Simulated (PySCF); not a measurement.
# TPSSh on Sg⁸⁵⁺ (seaborgium, charge +85)

Configuration: [Ar] 3d3, high-spin 4F determinant. All numbers are calculated (PySCF 2.14, scalar relativity by spin-free X2C-1e, in an uncontracted even-tempered set (16 s from 32 bohr⁻², ratio 2.5; 13 p from 42 bohr⁻², ratio 2.5; 7 d from 42 bohr⁻², ratio 2.5; 4 f from 150 bohr⁻², ratio 2.7; 3 g from 230 bohr⁻², ratio 2.7)).

```json
{
  "Total energy": "-31356.46 hartree",
  "One-electron energy": "-34028.21 hartree",
  "Hartree (Coulomb) energy": "3019.17 hartree",
  "Exchange-correlation energy": "-347.42 hartree",
  "⟨S²⟩": "3.7500",
  "⟨L²⟩": "12.000",
  "Sum of ⟨r⟩": "1.624 bohr",
  "Sum of ⟨r²⟩": "0.1864 bohr²"
}
```

| shell | electrons | mean orbital energy (eV) | rms radius, mean of both spins (bohr) |
| --- | --- | --- | --- |
| 1s α | 1 | -172688.2 | 0.0120 |
| 1s β | 1 | -172688.1 | 0.0120 |
| 2s α | 1 | -40244.4 | 0.0488 |
| 2s β | 1 | -40223.8 | 0.0488 |
| 2p α | 3 | -33395.5 | 0.0481 |
| 2p β | 3 | -33374.5 | 0.0481 |
| 3s α | 1 | -15443.2 | 0.121 |
| 3s β | 1 | -15409.4 | 0.121 |
| 3p α | 3 | -13518.6 | 0.128 |
| 3p β | 3 | -13485.7 | 0.128 |
| 3d α | 3 | -12240.4 | 0.116 |

Spin-orbit coupling is strong in this species (close to jj coupling), so the high-spin LS determinant is a model state, not a physical level.

Densities and radii are taken from the X2C orbitals without a picture-change correction, which distorts them close to the nucleus.
